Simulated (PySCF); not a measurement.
C₄H₄BFO, SMILES C#CB(F)C(C)=O. Heavy atoms are numbered as in [CH:1]#[C:2][B:3]([F:4])[C:5]([CH3:6])=[O:7]. Hydrogens are named by the atom that carries them.

Geometry optimised at B3LYP-D3(BJ)/def2-SVP. The structure was generated by enumeration, and PubChem lists no compound with its InChIKey, so it may never have been made. Other conformers were not sampled.

The numbers are results of PySCF with PBE/def2-TZVP, not measurements.

Atomic charges (e), one atom of each kind:

```csv
atom,Mulliken,meta-Löwdin,IAO
C1 (CH),-0.21,?,-0.15
C2,0.00,-0.12,-0.15
B3,0.22,0.34,0.43
F4,-0.17,?,-0.27
C5,0.15,?,0.25
C6 (CH3),-0.34,-0.39,-0.48
O7,-0.23,-0.35,-0.35
H on C1,0.18,?,0.21
H on C6,0.14,0.14,0.17
```

Question: Complete the blanks. (An estimate is asked for; the answer gives what the named calculation found.)

Answer: 
- C1 (CH), meta-Löwdin: -0.12
- F4, meta-Löwdin: -0.24
- C5, meta-Löwdin: 0.28
- H on C1, meta-Löwdin: 0.18

Computed Mayer and Wiberg (Löwdin basis) orders of the bonds:
```tsv
bond	Mayer	Wiberg
C1–C2	2.71	2.83
C2–B3	1.16	1.25
B3–F4	1.28	2.08
B3–C5	0.92	1.03
C5–C6	0.96	1.29
C5–O7	1.98	2.57
```
